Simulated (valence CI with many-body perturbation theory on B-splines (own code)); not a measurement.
# Ts86+: electric-dipole lines

Computed by relativistic CI+MBPT: three valence electrons over a frozen Dirac-Fock core [Ar] 3d10, a basis of 11 s, 11 p, 10 d, 8 f, 5 g, 2 h functions for each j, with the one-electron correlation potential Σ1, the two-electron term Σ2, the three-electron term Σ3, Breit, model QED; selected CI, second order for the rest, scaled by the run's own slope (own B-spline code, finite nucleus).

No measured spectrum was set against this ion. As an estimate, large intervals hold to a few tenths of a per cent, small ones and those within an open d or f shell to about a per cent. The list stops below the first excitations out of the core. The start configuration was taken from a lighter ion of the sequence.

Lines 101 to 150 of 523 in falling wavelength, among levels below 3459.0 eV, chosen from the strongest by gf and those to the six lowest levels. Wavelengths and rates use the calculated energies. Electric multipoles are in the length gauge, E1 and E2 with the static RPA response of the core. Weak lines are less certain than strong ones. Lines between different terms over intervals too small for the method are left out, as are lines whose strength nearly cancels. The highest levels of a list are the least certain.

Levels are named by their leading jj configuration (3d3/2^4 stands for four electrons in 3d with j = 3/2), which in mixed levels can hold well under half, so a name can repeat and another be missing. Letters in brackets count levels of one name in rising energy.

| λ vac (nm) | Upper | Lower | A (s⁻¹) | log gf | Branch % |
| --- | --- | --- | --- | --- | --- |
| 4.354 | (4s 4p3/2 4d3/2) J=3/2 [a] | (4s 4p3/2^2) J=3/2 | 6.19e+09 | -2.15 | 0.0 |
| 4.343 | (4s 4p3/2 4d3/2) J=1/2 [a] | (4s 4p3/2^2) J=3/2 | 2.73e+10 | -1.81 | 0.1 |
| 4.339 | (4s 4d3/2^2) J=3/2 | (4s 4p3/2 4d3/2) J=1/2 [b] | 1.65e+10 | -1.73 | 0.0 |
| 4.332 | (4s 4p3/2 4d3/2) J=5/2 [a] | (4s 4p3/2^2) J=3/2 | 1.90e+10 | -1.49 | 0.0 |
| 4.299 | (4s 4p1/2 4f7/2) J=5/2 | (4s^2 4f5/2) J=5/2 | 1.05e+09 | -2.76 | 0.1 |
| 4.283 | (4s 4p3/2 4d3/2) J=3/2 [a] | (4s 4p3/2^2) J=1/2 | 1.72e+10 | -1.72 | 0.0 |
| 4.282 | (4s 4d3/2^2) J=3/2 | (4s 4p3/2 4d3/2) J=5/2 [b] | 4.38e+10 | -1.32 | 0.0 |
| 4.273 | (4s 4p3/2 4d3/2) J=1/2 [a] | (4s 4p3/2^2) J=1/2 | 2.09e+10 | -1.94 | 0.0 |
| 4.241 | (4s 4p1/2 4d3/2) J=5/2 | (4s 4p1/2 4p3/2) J=3/2 [b] | 1.82e+10 | -1.53 | 11.3 |
| 4.228 | (4p1/2 4p3/2 4d3/2) J=5/2 [a] | (4p1/2 4p3/2^2) J=5/2 | 8.58e+10 | -0.86 | 0.3 |
| 4.201 | (4s 4p1/2 4d3/2) J=3/2 [a] | (4s 4p1/2 4p3/2) J=5/2 | 1.98e+10 | -1.68 | 0.8 |
| 4.200 | (4s 4d3/2^2) J=3/2 | (4s 4p3/2 4d3/2) J=3/2 [b] | 1.35e+10 | -1.85 | 0.0 |
| 4.186 | (4s 4p1/2 4f5/2) J=5/2 [a] | (4s 4p1/2 4d5/2) J=5/2 [b] | 1.36e+10 | -1.67 | 0.6 |
| 4.163 | (4p1/2 4p3/2 4d3/2) J=3/2 [a] | (4p1/2 4p3/2^2) J=5/2 | 5.28e+10 | -1.26 | 0.1 |
| 4.128 | (4p1/2^2 4f7/2) J=7/2 | (4s 4p1/2 4f5/2) J=5/2 [b] | 2.49e+08 | -3.29 | 0.0 |
| 4.125 | (4p1/2 4p3/2 4d3/2) J=3/2 [a] | (4p1/2 4p3/2^2) J=3/2 | 5.49e+10 | -1.25 | 0.1 |
| 4.114 | (4p1/2 4p3/2 4d3/2) J=1/2 [a] | (4p1/2 4p3/2^2) J=3/2 | 4.09e+10 | -1.68 | 0.1 |
| 4.097 | (4s 4d3/2^2) J=5/2 | (4s 4p3/2 4d3/2) J=5/2 [b] | 1.45e+09 | -2.66 | 0.0 |
| 4.057 | (4p1/2 4p3/2 4d3/2) J=7/2 | (4p1/2 4p3/2^2) J=5/2 | 2.44e+10 | -1.32 | 0.1 |
| 4.043 | (4s 4p1/2 4f5/2) J=5/2 [a] | (4s 4p1/2 4d5/2) J=7/2 | 2.56e+09 | -2.43 | 0.1 |
| 4.039 | (4p1/2^2 4d3/2) J=3/2 | (4p1/2^2 4p3/2) J=3/2 | 1.08e+11 | -0.98 | 22.9 |
| 4.022 | (4s 4d3/2^2) J=5/2 | (4s 4p3/2 4d3/2) J=3/2 [b] | 4.17e+10 | -1.22 | 0.0 |
| 4.004 | (4p1/2^2 4f7/2) J=7/2 | (4s 4p1/2 4f5/2) J=7/2 | 6.29e+08 | -2.92 | 0.1 |
| 3.979 | (4s 4p1/2 4f5/2) J=7/2 | (4s 4p1/2 4d5/2) J=5/2 [b] | 1.68e+09 | -2.50 | 0.1 |
| 3.975 | (4s 4d3/2^2) J=1/2 | (4s 4p3/2 4d3/2) J=1/2 [b] | 3.95e+10 | -1.73 | 0.0 |
| 3.968 | (4s 4p1/2 4d3/2) J=3/2 [a] | (4s 4p1/2 4p3/2) J=3/2 [a] | 2.31e+10 | -1.66 | 0.9 |
| 3.966 | (4s 4p1/2 4d3/2) J=5/2 | (4s 4p1/2 4p3/2) J=5/2 | 7.69e+10 | -0.96 | 47.9 |
| 3.951 | (4s 4p1/2 4d3/2) J=1/2 | (4s 4p1/2 4p3/2) J=1/2 | 4.77e+10 | -1.65 | 0.1 |
| 3.938 | (4p1/2 4p3/2 4d3/2) J=3/2 [b] | (4p1/2 4p3/2^2) J=1/2 | 2.56e+10 | -1.62 | 0.0 |
| 3.922 | (4s 4p3/2 4d3/2) J=3/2 [b] | (4s 4p3/2^2) J=3/2 | 4.99e+10 | -1.34 | 0.0 |
| 3.912 | (4s 4p1/2 4d3/2) J=1/2 | (4s 4p1/2 4p3/2) J=3/2 [b] | 9.63e+09 | -2.35 | 0.0 |
| 3.896 | (4p1/2 4p3/2 4d3/2) J=1/2 [b] | (4p1/2 4p3/2^2) J=1/2 | 1.55e+10 | -2.15 | 0.0 |
| 3.894 | (4s 4p1/2 4f5/2) J=5/2 [b] | (4s 4p1/2 4d5/2) J=3/2 | 1.22e+09 | -2.78 | 0.1 |
| 3.887 | (4s 4p1/2 4f5/2) J=3/2 | (4s 4p1/2 4d5/2) J=3/2 | 1.98e+10 | -1.75 | 0.8 |
| 3.886 | (4s 4p1/2 4d3/2) J=3/2 [b] | (4s 4p1/2 4p3/2) J=1/2 | 1.80e+10 | -1.79 | 0.0 |
| 3.869 | (4p1/2^2 4f5/2) J=5/2 | (4p1/2^2 4d5/2) J=5/2 | 3.40e+10 | -1.34 | 1.4 |
| 3.868 | (4s 4p3/2 4d3/2) J=3/2 [a] | (4s 4p3/2^2) J=5/2 | 6.36e+10 | -1.24 | 0.1 |
| 3.864 | (4s 4p3/2 4d3/2) J=3/2 [b] | (4s 4p3/2^2) J=1/2 | 1.76e+10 | -1.80 | 0.0 |
| 3.863 | (4s 4p1/2 4f5/2) J=5/2 [b] | (4s 4p1/2 4d5/2) J=5/2 [b] | 1.36e+10 | -1.74 | 0.7 |
| 3.859 | (4s 4p1/2 4f5/2) J=5/2 [a] | (4s 4p1/2 4d5/2) J=5/2 [a] | 1.42e+10 | -1.72 | 0.7 |
| 3.859 | (4s 4d3/2^2) J=1/2 | (4s 4p3/2 4d3/2) J=3/2 [b] | 4.72e+10 | -1.68 | 0.0 |
| 3.857 | (4s 4p1/2 4f5/2) J=3/2 | (4s 4p1/2 4d5/2) J=5/2 [b] | 2.00e+09 | -2.75 | 0.1 |
| 3.853 | (4s 4p3/2 4d3/2) J=5/2 [b] | (4s 4p3/2^2) J=3/2 | 5.28e+09 | -2.15 | 0.0 |
| 3.851 | (4s 4p3/2 4d3/2) J=5/2 [a] | (4s 4p3/2^2) J=5/2 | 1.88e+10 | -1.60 | 0.0 |
| 3.849 | (4s 4p1/2 4f5/2) J=7/2 | (4s 4p1/2 4d5/2) J=7/2 | 2.92e+10 | -1.28 | 1.5 |
| 3.848 | (4s 4p1/2 4d3/2) J=3/2 [b] | (4s 4p1/2 4p3/2) J=3/2 [b] | 1.37e+10 | -1.91 | 0.0 |
| 3.819 | (4s^2 4f5/2) J=5/2 | (4s^2 4d5/2) J=5/2 | 2.02e+10 | -1.58 | 1.0 |
| 3.814 | (4p1/2^2 4f7/2) J=7/2 | (4s 4p1/2 4f5/2) J=5/2 [a] | 3.05e+08 | -3.27 | 0.0 |
| 3.813 | (4s 4d3/2^2) J=3/2 | (4s 4p3/2 4d3/2) J=5/2 [a] | 2.90e+08 | -3.60 | 0.0 |
| 3.808 | (4s 4p3/2 4d3/2) J=1/2 [b] | (4s 4p3/2^2) J=3/2 | 4.83e+10 | -1.68 | 0.0 |

Run time: the run behind this needed 67 s on one thread of Arm Neoverse V1. The host was shared with other jobs, which can slow a run.
